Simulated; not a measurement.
Two structures of C$_{2}$H$_{6}$BClO, closed shell, reached by relaxing down either side of one saddle point (PBE0-D4/def2-TZVP). Energies are electronic, without zero-point energy. Computed with an electronic-structure code (basis: def2-TZVPP and def2-QZVPP); correlated methods freeze the cores. Extrapolation: Hartree–Fock as exp(−7.88 √X), correlation as X^−2.97. First:

B1  (-0.249, -0.389, -0.910)
Cl2  (-0.687, -0.990, -2.523)
O3  (-0.124, 0.945, -0.824)
C4  (0.219, 1.604, 0.381)
H5  (1.203, 1.291, 0.736)
C6  (-0.051, -1.421, 0.247)
H7  (0.242, 2.673, 0.170)
H8  (-0.522, 1.412, 1.161)
H9  (-0.976, -1.985, 0.400)
H10  (0.704, -2.160, -0.038)
H11  (0.242, -0.979, 1.200)
(Å)

Second:

```
11
angstrom
B -0.5598 0.0376 0.4096
Cl 2.3417 0.0869 -1.7190
O -1.3329 0.9642 0.9654
C -0.2141 1.5061 0.1422
H 1.3343 0.4364 -0.9822
C -0.4205 -1.4927 0.3235
H -0.5650 2.0401 -0.7370
H 0.5121 2.0544 0.7366
H -1.1906 -2.0135 0.8943
H -0.4693 -1.8174 -0.7202
H 0.5639 -1.8021 0.6870
```

Which bonds change from the first to the second?

C₂H₆BClO ([CH3][O][B]([CH3])[Cl]) → C₂H₅BO ([CH3][B]1[CH2][O]1) + HCl; bonds formed: B1–C4, Cl2–H5; bonds broken: B1–Cl2, C4–H5.

Give the saddle point's structure and its height above each. (To be estimated.)

The calculation gives: 313.4 kJ/mol above the first and 82.0 kJ/mol above the second (CCSD(T) at an estimated basis limit (MP2 extrapolated from triple and quadruple zeta, plus CCSD(T) − MP2 in triple zeta)).
```xyz
11
angstrom
B -0.3437 -0.0274 -0.0645
Cl 0.6764 -0.0327 -2.1772
O -1.2493 0.9540 0.0803
C 0.0954 1.4904 0.2493
H 0.8240 0.6774 -0.8564
C -0.1813 -1.4953 0.3929
H 0.2936 2.3087 -0.4399
H 0.3593 1.7086 1.2818
H -0.8677 -2.1392 -0.1619
H 0.8300 -1.8704 0.2417
H -0.4367 -1.5740 1.4539
```

No T1 diagnostic of these runs exceeds 0.014.

Labels in which every atom is bracketed show which atoms are joined, not bond orders.

For scale, one of the runs: CCSD(T)/def2-TZVPP, 250 basis functions, launched by `dft run in.yaml --threads 4 --pin off --events-out ev --progress --plain --max-ram 9574MiB`. Time: 3.3 min of wall clock on 4 CPU threads of an Intel Xeon; the host was shared. Peak host memory: 5.5 GiB.
